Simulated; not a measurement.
Final energies of [GeH5Si]+ in kcal/mol relative to the state "singlet", each level at its own relaxed geometry (unnamed code in def2-TZVP; open shells unrestricted; singlets unrestricted at PBE, unrestricted at r2SCAN). An optimiser finds the nearest stationary point, so a lower structure may exist.

The multiplicity alone is fixed; the levels may sit in different spatial states of the open shells.

The structure taken as zero, at r2SCAN/def2-TZVP:

```xyz
7

Si     1.2762    -0.1315    -0.0073
Ge    -1.0964     0.1302    -0.0600
H      2.2201     0.9543     0.3366
H      1.9686    -1.4199    -0.2293
H     -1.4000    -0.2018     1.4055
H     -1.3543     1.5862    -0.4129
H     -1.6143    -0.9174    -1.0325
```
Charge +1, spin multiplicity 1.

```
state                                                                ends at r2SCAN as   PBE  r2SCAN
-------  -----------------------------------------------------------------------------  ----  ------
triplet  bonds of the start, four-coordinate with largest angles of 118° and 118° (Cs)  41.3    39.3
singlet  bonds of the start, four-coordinate with largest angles of 117° and 113° (Cs)   0.0     0.0
```
